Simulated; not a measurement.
Values are calculated unless marked as measured or tabulated.
Question: Ionisation of neutral radon, [Rn], to Rn+, [Hg] 6p5, under several functionals. Dirac Kohn-Sham, spin-unpolarised, spherical densities, finite nucleus; open shells fill j = l - 1/2 first; a radial shooting solver on a logarithmic mesh with Libxc functionals. Known Delta-SCF values: AM05 10.672 eV. What does LDA (Slater exchange, Perdew-Zunger correlation) give, and what is its highest occupied eigenvalue?

Answer: 10.879 eV by Delta-SCF; the 6p3/2 eigenvalue is -6.962 eV. NIST: 10.749 eV (measured).

Beside tabulated values, note that spin-unpolarised runs miss the spin-polarisation part of the exchange energy of open shells.

Time and hardware: 18 timed runs behind this needed 0.18 to 0.2 s of wall time each (median 0.18 s), on one thread (processor not recorded).
